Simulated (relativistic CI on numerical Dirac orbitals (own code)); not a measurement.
## Inner-shell lines of Tb LV

Computed by Dirac-Coulomb-Breit CI, KLI orbitals optimised for each configuration, model QED (radiative potential, 1s self-energy scaled to tabulated hydrogen-like ionisation energies), unscaled Slater integrals (own radial code, finite nucleus).

Configuration list (outside the closed core 1s2 2s2): 2p6.3s, 2p5.3s2, 2p5.3s.3d, 2p5.3s.4s, 2p5.3s.3p, 2p6.3p, 2p5.3p.4s. Levels of other configurations are missing.

The table holds the strongest lines. The upper levels have an inner-shell vacancy. Auger decay, open to those above the ionisation limit, is not computed, and radiative decays to configurations outside the model are missing too. Absolute energies can be off by a few tenths of a per cent, so close lines can change order. LS names give the leading component, which can be well under half, for lower levels too. Brackets number the levels in order of energy.

```tsv
E (eV)	Upper	Lower	A (s⁻¹)	gA (s⁻¹)
6251.0	2p5.3s.3p 2P_3/2 [10]	2p6.3p 2P°_3/2 [3]	3.96e+13	1.59e+14
6256.2	2p5.3s.3p 4P_5/2 [11]	2p6.3p 2P°_3/2 [3]	2.89e+13	1.73e+14
6263.2	2p5.3s.3p 2D_3/2 [7]	2p6.3p 2P°_1/2 [2]	5.67e+13	2.27e+14
6265.9	2p5.3s.3p 2P_1/2 [8]	2p6.3p 2P°_1/2 [2]	6.65e+13	1.33e+14
6266.5	2p5.3s.3p 2P_1/2 [12]	2p6.3p 2P°_3/2 [3]	5.85e+13	1.17e+14
6279.2	2p5.3s2 2P°_3/2 [4]	2p6.3s 2S_1/2 [1]	6.01e+13	2.41e+14
6284.5	2p5.3s.3p 2D_5/2 [13]	2p6.3p 2P°_3/2 [3]	3.71e+13	2.23e+14
6290.9	2p5.3s.3p 2P_3/2 [14]	2p6.3p 2P°_3/2 [3]	2.72e+13	1.09e+14
6757.9	2p5.3s.3d 2P°_1/2 [20]	2p6.3s 2S_1/2 [1]	5.97e+13	1.19e+14
6837.3	2p5.3s.3d 2P°_3/2 [29]	2p6.3s 2S_1/2 [1]	1.59e+15	6.38e+15
6839.2	2p5.3s.3d 2P°_1/2 [30]	2p6.3s 2S_1/2 [1]	1.57e+15	3.15e+15
7016.6	2p5.3s.3p 2D_5/2 [36]	2p6.3p 2P°_3/2 [3]	2.46e+13	1.48e+14
7024.1	2p5.3s.3p 4D_3/2 [33]	2p6.3p 2P°_1/2 [2]	2.46e+13	9.82e+13
7536.4	2p5.3s.3d 4D°_1/2 [41]	2p6.3s 2S_1/2 [1]	1.02e+15	2.04e+15
7539.8	2p5.3s.3d 2P°_3/2 [42]	2p6.3s 2S_1/2 [1]	9.61e+14	3.85e+15
7576.9	2p5.3s.3d 2P°_3/2 [45]	2p6.3s 2S_1/2 [1]	5.39e+13	2.15e+14
8665.7	2p5.3p.4s 2D_3/2 [54]	2p6.3p 2P°_1/2 [2]	2.52e+13	1.01e+14
8668.0	2p5.3p.4s 2D_5/2 [58]	2p6.3p 2P°_3/2 [3]	2.33e+13	1.40e+14
8670.4	2p5.3s.4s 2P°_3/2 [48]	2p6.3s 2S_1/2 [1]	1.77e+13	7.10e+13
8678.0	2p5.3p.4s 2P_3/2 [60]	2p6.3p 2P°_3/2 [3]	1.82e+13	7.26e+13
```

Run time: the run behind this took 0.21 s of wall time on one thread (processor not recorded).
